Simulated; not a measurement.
Values are calculated unless marked as measured or tabulated.
U+, 91 electrons, occupied as [Rn] 5f4 7s1 (not the ground configuration). Code: a radial shooting solver on a logarithmic mesh with Libxc functionals. Model: Dirac Kohn-Sham, PBE, spin-unpolarised, spherical densities, point nucleus; open shells fill j = l - 1/2 first.

Unscreened Slater integrals over Kohn-Sham orbitals (hartree). Large and small components are both included. Empty in this configuration: 5f7/2.

\begin{tabular}{lr}
integral & value \\ \hline
F0(5f5/2,5f5/2) & 0.58811 \\
F2(5f5/2,5f5/2) & 0.27959 \\
F4(5f5/2,5f5/2) & 0.17845 \\
F0(5f5/2,7s1/2) & 0.28694 \\
G3(5f5/2,7s1/2) & 0.025530 \\
F0(5f5/2,6p3/2) & 0.50627 \\
F2(5f5/2,6p3/2) & 0.23015 \\
G2(5f5/2,6p3/2) & 0.16841 \\
G4(5f5/2,6p3/2) & 0.12055 \\
F0(5f5/2,6p1/2) & 0.55312 \\
G2(5f5/2,6p1/2) & 0.21035 \\
F0(5f5/2,5f7/2) & 0.57590 \\
F2(5f5/2,5f7/2) & 0.27261 \\
F4(5f5/2,5f7/2) & 0.17369 \\
G2(5f5/2,5f7/2) & 0.27232 \\
G4(5f5/2,5f7/2) & 0.17355 \\
G6(5f5/2,5f7/2) & 0.12593 \\
F0(7s1/2,7s1/2) & 0.23109 \\
F0(7s1/2,6p3/2) & 0.28099 \\
G1(7s1/2,6p3/2) & 0.034103 \\
F0(7s1/2,6p1/2) & 0.28572 \\
G1(7s1/2,6p1/2) & 0.019998 \\
F0(7s1/2,5f7/2) & 0.28534 \\
G3(7s1/2,5f7/2) & 0.027966 \\
F0(6p3/2,6p3/2) & 0.46781 \\
F2(6p3/2,6p3/2) & 0.25506 \\
F0(6p3/2,6p1/2) & 0.49774 \\
G2(6p3/2,6p1/2) & 0.25615 \\
F0(6p3/2,5f7/2) & 0.49867 \\
F2(6p3/2,5f7/2) & 0.22907 \\
G2(6p3/2,5f7/2) & 0.17154 \\
G4(6p3/2,5f7/2) & 0.12209 \\
F0(6p1/2,6p1/2) & 0.53691 \\
F0(6p1/2,5f7/2) & 0.54348 \\
G4(6p1/2,5f7/2) & 0.14822 \\
F0(5f7/2,5f7/2) & 0.56425 \\
F2(5f7/2,5f7/2) & 0.26623 \\
F4(5f7/2,5f7/2) & 0.16938 \\
F6(5f7/2,5f7/2) & 0.12281 \\
\end{tabular}

The calculation behind this needed 0.21 s of wall time on one thread of Arm Neoverse V2. The host was shared with other jobs.
